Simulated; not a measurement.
Values are calculated unless marked as measured or tabulated.
Spin polarisation of the 2p3 shell in the neon ion Ne3+. Start: [He] 2s2 2p(up 1.5, down 1.5); electrons of 2p are moved from spin down to spin up, other shells keep equal spins. Level of theory: non-relativistic Kohn-Sham, LDA (Slater exchange, Perdew-Wang correlation), spin-polarised, spherical densities, point nucleus (a radial shooting solver on a logarithmic mesh with Libxc functionals). Estimate the energy gained and the exchange splitting at a moment of 3 Bohr magnetons.

Answer. At moment 3 the spin-polarisation energy is -6.370 eV and the 2p exchange splitting 8.687 eV, that is 2.896 eV per Bohr magneton; E = -I m^2/4 would give I = 2.831 eV.

Cost: of two timed runs behind this, the shorter took 0.08 s of wall time and the longer 0.09 s, on one thread (processor not recorded).
